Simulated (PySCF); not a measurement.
CF₃O₂S, charge -1, singlet, geometry from GFN2-xTB (a state made from the parent by changing its charge); PBE0/6-31G (PySCF).

A correct input:

Input for PySCF:
```python
from pyscf import gto, scf, dft

mol = gto.Mole()
mol.atom = '''
    O     1.397651   -1.433174    0.073788
    S     1.156109   -0.061310   -0.394260
    O     1.675993    0.968010    0.516586
    C    -0.870036    0.102050   -0.006487
    F    -1.240721   -0.091817    1.277817
    F    -1.361117    1.327542   -0.354238
    F    -1.605570   -0.781284   -0.743124
'''
mol.basis = '6-31g'
mol.charge = -1
mol.spin = 0
mol.verbose = 3
mol.build()

mf = dft.RKS(mol)
mf.xc = 'pbe0'
mf.kernel()
```

It converges to -885.34232 Eh.

Edit:
```diff
 mf = dft.RKS(mol)
-mf.xc = 'pbe0'
+mf.xc = '0.25*HF + PBE, PBE'
 mf.kernel()
```

Problem. What does the program do after this edit?

Solution. The exchange weights add up to more than one. The run ends without an error, but with the wrong result: -904.71970 Eh against -885.34232 Eh for the correct input (-19.38 Eh). Signs: functional in use 0.25*HF + PBE, PBE in place of pbe0.

Edit:
```diff
 mf = dft.RKS(mol)
-mf.xc = 'pbe0'
+mf = mf.define_xc_('0.25*HF + 0.75*PBE, PBE', xctype='GGA')
 mf.kernel()
```

Problem. What does the program do after this edit?

Solution. The hybrid was given through define_xc_ with an HF term. The run ends without an error, but the exact-exchange term is dropped: -866.16917 Eh against -885.34232 Eh for the correct input.

Edit:
```diff
 mf = dft.RKS(mol)
-mf.xc = 'pbe0'
+mf.xc = '0.25*HF + 0.75*PBE + PBE'
 mf.kernel()
```

Problem. What happens when this is run?

Solution. The text has no comma between exchange and correlation. The run ends without an error, but with the wrong result: -965.90575 Eh against -885.34232 Eh for the correct input (-80.56 Eh). Signs: functional in use 0.25*HF + 0.75*PBE + PBE in place of pbe0.
